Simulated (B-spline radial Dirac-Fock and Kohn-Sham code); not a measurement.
Auger decay of the 3p1/2 hole in Ds⁵⁺

System: darmstadtium as Ds⁵⁺, configuration [Rn] 5f14 6d5 (predicted ground configuration).

Input file task.json (cfg lists n, l and occupation; rrms is the nuclear radius in fm):

```json
{"items": [{
  "Z": 110,
  "q": 5,
  "cfg": [[1, 0, 2], [2, 0, 2], [2, 1, 6], [3, 0, 2], [3, 1, 6], [3, 2, 10], [4, 0, 2], [4, 1, 6], [4, 2, 10], [4, 3, 14], [5, 0, 2], [5, 1, 6], [5, 2, 10], [5, 3, 14], [6, 0, 2], [6, 1, 6], [6, 2, 5]],
  "A": 282,
  "rrms": 6.0522,
  "do": ["binding", "quiet", "decay"],
  "holes": ["K", "L1", "L2", "L3", "M1", "M2", "M3", "M4", "M5", "N1", "N2", "N3", "N4", "N5", "N6", "N7"]
}]}
```

Launch: `python xray_run.py task.json out`

Level of theory: a relativistic independent-particle model: LDA orbitals of the hole state, radiative multipoles to third order, Auger rates from the Coulomb interaction with a continuum orbital, Dirac-Fock energies; a radial B-spline solver. Kinetic energies are configuration averages from the vacuum level; the two-hole energies are estimated from single-hole states.

```
transition  kinetic energy (eV)  width (meV)  share (%)
   M2-M4N1                137.0          815        4.8
   M2-M4N2                379.1          890        5.2
   M2-M3N4                660.4          223        1.3
   M2-M3N5                773.2          315        1.8
   M2-M5N2                784.4          996        5.8
   M2-M4N3               1054.9          261        1.5
   M2-M3N6               1262.0          421        2.5
   M2-M3N7               1295.7          303        1.8
   M2-M4N4               1429.2          281        1.6
   M2-M4N5               1539.0          738        4.3
   M2-M4N6               2032.5         2510       14.7
   M2-M4N7               2062.1         4020       23.5
   M2-M4O1               2274.7          227        1.3
   M2-M4O2               2383.2          201        1.2
   M2-M5N6               2435.2          191        1.1
   M2-M4O5               2759.8          169        1.0
   M2-M5O2               2788.8          163        1.0
   M2-M4O6               2952.1          339        2.0
   M2-M4O7               2957.3          565        3.3
   M2-N2N3               4759.2          176        1.0
   M2-N2N4               5138.8          180        1.1
   M2-N2N5               5242.5          271        1.6
   M2-N2N7               5764.3          168        1.0
   M2-N6N7               7409.8          168        1.0
```

Coster-Kronig rates are the weakest part of this model and often come out 1.5 to 2.5 times too large. The listed channels hold 85 % of the non-radiative rate. Summed by principal shells, of 17.1 eV in all: MMN 72.8 %, MMO 13.3 %, MNN 8.6 %, MNO 3.3 %, MMP 1.2 %, MNP 0.4 %.

Values without a named source are computed, but for edge energies of neutral atoms, which are taken from tables.
